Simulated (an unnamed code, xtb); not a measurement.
One start, two levels: GeI4, start shape: trigonal monopyramidal.

```xyz
5

Ge    -0.1645    -0.3488    -0.3671
I      0.6581     1.3950     1.4684
I     -0.3050     1.6096    -2.1647
I     -2.2834    -0.9308     1.1355
I      2.0948    -1.7251    -0.0721
```
Charge 0, spin multiplicity 1.

With GFN2-xTB (xtb) the first stationary point (minimum) lies 27.0 kcal/mol below the start; the intended bonds are there, in a shape that is tetrahedral; point group Td.

Question: What does PBE0/def2-TZVP with def2 ECPs, restricted in the unnamed code give from the same start?

Answer: The same connectivity: the first stationary point (minimum) lies 34.6 kcal/mol below the start; the intended bonds are there, in a shape that is tetrahedral; point group Td.
Bond lengths (Å): Ge1–I2 2.506, Ge1–I3 2.506, Ge1–I4 2.506, Ge1–I5 2.506; angles (°): I2–Ge1–I3 109.5, I2–Ge1–I4 109.5, I2–Ge1–I5 109.5, I3–Ge1–I4 109.5, I3–Ge1–I5 109.5, I4–Ge1–I5 109.5.  Bonds are judged by distance (1.2 times the sum of covalent radii, 1.32 for bridging hydrogen, 1.5 where pieces are held stiffly; atoms across a flat four-ring of two O, N, S or halogen bridges, and doubly bridged s-block atoms, are not joined).
